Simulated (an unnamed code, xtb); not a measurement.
Final energies of W(O)F4 (drawn as [O]=[W]([F])([F])([F])[F]), multiplicity 1 in kcal/mol relative to the start "every atom displaced at random, sigma 0.30 A", each level at its own relaxed geometry (xtb for GFN2-xTB, else the unnamed code in def2-TZVP with def2 ECPs; the unnamed code runs restricted). A star marks a level that ends at another structure (bonds, symmetry or shape) than PBE0. These are local relaxations, not a global search.

The structure taken as zero, at PBE0/def2-TZVP with def2 ECPs:

```xyz
6

W      0.0179    -0.0170     0.0350
O      0.7157    -0.6772     1.4019
F     -1.6580     0.5448     0.5738
F      0.4883     1.7696     0.0679
F      1.2920    -0.1985    -1.2910
F     -0.8561    -1.4218    -0.7877
```
Charge 0, spin multiplicity 1.

| start | ends at PBE0 as | GFN2-xTB | PBE | PBE0 |
|---|---|---|---|---|
| every atom displaced at random, sigma 0.30 A | same bonds (C4v) | 0.0 | 0.0 | 0.0 |
| positions of O2 and F3 exchanged | same bonds (C3v); against the zero: F–W 1.82/1.92 against 1.85 Å; sorted bond angles differing by up to 75° | 22.5 | 20.4 | ___ |
| every atom displaced at random, sigma 0.20 A | same bonds (C3v); against the zero: F–W 1.82/1.92 against 1.85 Å; sorted bond angles differing by up to 75° | 0.0* | 20.4 | ___ |

### Question
Estimate the withheld PBE0 energies.

### Answer

- positions of O2 and F3 exchanged, PBE0: 21.1
- every atom displaced at random, sigma 0.20 A, PBE0: 21.1

* every atom displaced at random, sigma 0.20 A, GFN2-xTB: same bonds (C4v); against PBE0: F–W 1.85 against 1.82/1.92 Å; sorted bond angles differing by up to 70°.

Spin–orbit coupling is left out, which matters for heavy atoms.
